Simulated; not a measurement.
Reactions of CH4O2SeSi, SMILES `O=C([SeH])O[SiH3]`.

Computed with an electronic-structure code on PBE0-D4/def2-TZVP structures; ΔE is electronic, products minus reactants. CBS: MP2 limit from def2 TZ/QZ plus the TZ coupled-cluster correction, frozen cores. This one scheme is used for every species, atoms too. Open shells (•) are unrestricted, without spin–orbit coupling. Spin–orbit coupling would lower the free atoms: a little for C, O, Si; clearly for Se. For Ge, Se outer-core shells are correlated without core-valence functions, so the limit isn't a true one: a few kJ/mol of doubt a bond, and 10 to 20 or more in all where bonds break to atoms. Scalar relativity is left out up to krypton. One conformer a species, not always the lowest.

Problem. Order these by ΔE at CCSD(T)/CBS, lowest first. (Best estimate.)
A. `O=C([SeH])O[SiH3]` + H₂S → `O=C(S)O[SiH3]` + H₂Se
B. `O=C([SeH])O[SiH3]` + `N=CCl` → `N=C(Cl)[SeH]` + `O=CO[SiH3]`
C. `O=C([SeH])O[SiH3]` + `NC(O)(O)F` → `OC(O)(F)N[SiH3]` + `O=C(O)[SeH]`
D. `O=C([SeH])O[SiH3]` + H₂ → `O=C[SeH]` + `O[SiH3]`
E. `O=C([SeH])O[SiH3]` + `C[O][GeH]([F])[Cl]` → `C[O][Ge]([F])([Cl])[SeH]` + `O=CO[SiH3]`
F. `O=C([SeH])O[SiH3]` + `NC([SiH3])S` → `NC([SiH3])S[SiH3]` + `O=C(O)[SeH]`
G. `O=C([SeH])O[SiH3]` → C• + 4 H• + 2 O• + Se• + Si•

Solution. E (-0.93 eV), D (-0.12 eV), A (-0.01 eV), B (+0.12 eV), F (+0.23 eV), C (+0.41 eV), G (+33.67 eV).

Largest T1 diagnostic: 0.016, for `O=CO[SiH3]`.

Wall times of runs on species here (2 to 14 atoms): PBE0-D4/def2-TZVP relaxation (16 runs), 0.15 to 65 s each on 2 to 4 threads, plus one NVIDIA H100 GPU for 2 of the runs; PBE0-D4/def2-TZVP vibrational analysis (12 runs), 0.15 s to 2.7 min each on 2 to 4 threads. They ran on various AMD EPYC, Arm Neoverse and Intel Xeon processors (where recorded). Some hosts and some GPUs were shared, so the times are rough. The program was a development build.
